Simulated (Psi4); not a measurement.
The aim was a calculation of Cl$_{4}$Te, charge +1, doublet, at a GFN2-xTB geometry (a state made from the parent by changing its charge; the spin is typed, not shown lowest) (all electrons, no relativity) with PBE/3-21G (Psi4).

Input for Psi4:
```
memory 2 GB

molecule mol {
1 2
  Te   -0.005723    0.012366    0.266931
  Cl    1.113373   -1.434956   -1.088995
  Cl    1.852796    1.507257    0.739926
  Cl   -1.062936    1.325968   -1.263560
  Cl   -1.885727   -1.436095    0.796134
units bohr
}

set basis 3-21g
set reference uks
set scf_type pk

energy('pbe')
print_variables()
```

The log (banner, timings and long lists left out):

```
   => Loading Basis Set <=

    Name: 3-21G
    Role: ORBITAL
    Keyword: BASIS

         ---------------------------------------------------------
                                   SCF
               by Justin Turney, Rob Parrish, Andy Simmonett
                          and Daniel G. A. Smith
                              UKS Reference
         ---------------------------------------------------------

  ==> Geometry <==

    Molecular point group: c1
    Full point group: C1

    Geometry (in Bohr), charge = 1, multiplicity = 2:

       Center              X                  Y                   Z               Mass
    ------------   -----------------  -----------------  -----------------  -----------------
         TE          -0.005236352425     0.011314451289     0.244230772061   129.906222748000
         CL           1.113859647575    -1.436007548711    -1.111695227939    34.968852682000
         CL           1.853282647575     1.506205451289     0.717225772061    34.968852682000
         CL          -1.062449352425     1.324916451289    -1.286260227939    34.968852682000
         CL          -1.885240352425    -1.437146548711     0.773433772061    34.968852682000

  Running in c1 symmetry.

  Rotational constants: A =      0.16532  B =      0.11078  C =      0.09828 [cm^-1]
  Rotational constants: A =   4956.09642  B =   3321.06177  C =   2946.40232 [MHz]
  Nuclear repulsion = 1972.669761917793494

  Charge       = 1
  Multiplicity = 2
  Electrons    = 119
  Nalpha       = 60
  Nbeta        = 59

  ==> Algorithm <==

  SCF Algorithm Type is PK.
  DIIS enabled.
  MOM disabled.
  Fractional occupation disabled.
  Guess Type is SAD.
  Energy threshold   = 1.00e-06
  Density threshold  = 1.00e-06
  Integral threshold = 1.00e-12

  ==> Primary Basis <==

  Basis Set: 3-21G
    Blend: 3-21G
    Number of shells: 41
    Number of basis functions: 85
    Number of Cartesian functions: 85
    Spherical Harmonics?: false
    Max angular momentum: 2

  ==> DFT Potential <==

   => LibXC <=

    Version 7.1.2
    S. Lehtola, C. Steigemann, M. J. T. Oliveira, and M. A. L. Marques,  SoftwareX 7, 1–5 (2018) (10.1016/j.softx.2017.11.002)

   => Composite Functional: PBE <=

    PBE GGA Exchange-Correlation Functional

    J.P. Perdew et. al., Phys. Rev. Lett., 77(18), 3865-3868, 1996

    Deriv               =              1
    GGA                 =           TRUE
    Meta                =          FALSE

    Exchange Hybrid     =          FALSE
[...]
      Ntotal   =  118.9999910796 ; deviation = -8.920e-06

   @Spin Contamination Metric:   3.293344978E-04
   @S^2 Expected:                7.500000000E-01
   @S^2 Observed:                7.503293345E-01
   @S   Expected:                5.000000000E-01
   @S   Observed:                5.000000000E-01

    Orbital Energies [Eh]
    ---------------------

    Alpha Occupied:

[...]
    Alpha Virtual:

[...]
      85A    219.496353

    Beta Occupied:

[...]
    Beta Virtual:

[...]
    Final Occupation by Irrep:
              A
    DOCC [    59 ]
    SOCC [     1 ]
    NA   [    60 ]
    NB   [    59 ]

  @UKS Final Energy: -8403.84413048150054

   => Energetics <=

    Nuclear Repulsion Energy =           1972.6697619177934939
    One-Electron Energy =              -15434.0292550454578304
    Two-Electron Energy =                5344.4103287976122374
    DFT Exchange-Correlation Energy =    -286.8949661514496370
    Empirical Dispersion Energy =           0.0000000000000000
    VV10 Nonlocal Energy =                  0.0000000000000000
    Total Energy =                      -8403.8441304815005424

  UHF NO Occupations:
  HONO-2 :   58  A 1.9999769
  HONO-1 :   59  A 1.9999047
  HONO-0 :   60  A 1.0000000
  LUNO+0 :   61  A 0.0000953
  LUNO+1 :   62  A 0.0000231
  LUNO+2 :   63  A 0.0000179
  LUNO+3 :   64  A 0.0000079

Computation Completed

Properties will be evaluated at   0.000000,   0.000000,   0.000000 [a0]

Properties computed using the SCF density matrix

 Multipole Moments:

 ------------------------------------------------------------------------------------
     Multipole            Electronic (a.u.)      Nuclear  (a.u.)        Total (a.u.)
 ------------------------------------------------------------------------------------

 L = 1.  Multiply by 2.5417464519 to convert [e a0] to [Debye]
 Dipole X            :         -0.0498049            0.0584037            0.0085988
 Dipole Y            :          0.1076129           -0.1261958           -0.0185829
 Dipole Z            :          2.3229215           -2.7240304           -0.4011089
 Magnitude           :                                                    0.4016312

 ------------------------------------------------------------------------------------

  Variable Map:
  ----------------------------------------------------------------------------
[...]
  Array Variable Map:
  ----------------------------------------------------------------------------
[...]
[...]
```

Problem. What went wrong, and how is it mended?

Solution. Units bohr was typed over coordinates in ångström. The run ends without an error, but with the wrong result: -8403.84413 Eh against -8416.07657 Eh for the correct input (12.23 Eh). Signs: nuclear repulsion 1972.67 Eh in place of 1043.89 Eh. Mend: drop the line.
```diff
-units bohr
 }
```
